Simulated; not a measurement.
`COB(F)F` + silanol → `COB(F)O[SiH3]` + H–F at 600 K and 1 bar (ligand exchange at a B–F bond).

Isolated molecules relaxed with PBE0-D4/def2-TZVP; ΔE leaves out vibrations. CBS: MP2 limit from def2 TZ/QZ plus the TZ coupled-cluster correction, frozen cores. This one scheme is used for every species. One conformer a species, not always the lowest.

```json
{"species": "`COB(F)F`", "CCSD(T)/CBS energy (Eh)": "-339.57759", "H − E (kJ/mol)": "185.5", "S (J/(mol·K))": "383.6"}
{"species": "`O[SiH3]`", "CCSD(T)/CBS energy (Eh)": "-366.69042", "H − E (kJ/mol)": "135.7", "S (J/(mol·K))": "307.9"}
{"species": "`COB(F)O[SiH3]`", "CCSD(T)/CBS energy (Eh)": "-605.86989", "H − E (kJ/mol)": "281.0", "S (J/(mol·K))": "486.6"}
{"species": "H–F", "CCSD(T)/CBS energy (Eh)": "-100.39570", "H − E (kJ/mol)": "42.3", "S (J/(mol·K))": "194.0"}
```

H − E and S are ideal-gas, rigid-rotor, harmonic terms from PBE0-D4/def2-TZVP, for one conformer and one mirror image of each species. 1 Eh = 2625.50 kJ/mol, R = 8.31446 J/(mol·K).

Question: By hand: ΔE, ΔH, ΔS and ΔG.

Answer: ΔE = (-605.86989) + (-100.39570) − (-339.57759) − (-366.69042) = 0.00242 Eh = 6.4 kJ/mol. Δ(H − E) = 281.0 + 42.3 − 185.5 − 135.7 = 2.1, so ΔH = 8.5 kJ/mol. ΔS = 486.6 + 194.0 − 383.6 − 307.9 = -10.9 J/(mol·K). ΔG = 8.5 − 600 × (-10.9)/1000 = 15.0 kJ/mol.

Question: By hand: the equilibrium constant, and the temperature at which ΔG would vanish if ΔH and ΔS stayed fixed.

Answer: log₁₀ K = −ΔG/(RT ln 10) = -1.3. ΔH and −TΔS have one sign here, so there is no such temperature.

TΔS isn't small against ΔH here. A doubt of 5 kJ/mol in ΔE shifts log₁₀ K by 0.4 here. Other conformers and mirror images would add mixing entropy, several J/(mol·K) or more a flexible species. Modes under 60 cm⁻¹, often nearly free rotors, make the harmonic entropy too high. These are equilibria of isolated gas molecules and say nothing of rates. Largest T1 diagnostic: 0.012 (customary marks: 0.02 for closed shells, 0.045 for open ones).

ΔS is within the doubt of such terms, so its sign, and with it that verdict, could turn.

Wall times of runs on species here (2 to 12 atoms): PBE0-D4/def2-TZVP relaxation (4 runs), 0.76 to 45 s each; PBE0-D4/def2-TZVP vibrational analysis (4 runs), 1.2 s to 3.4 min each. They ran on 2 to 4 threads of Arm Neoverse V1 (where recorded). Some hosts were shared, so the times are rough. The program was a development build.
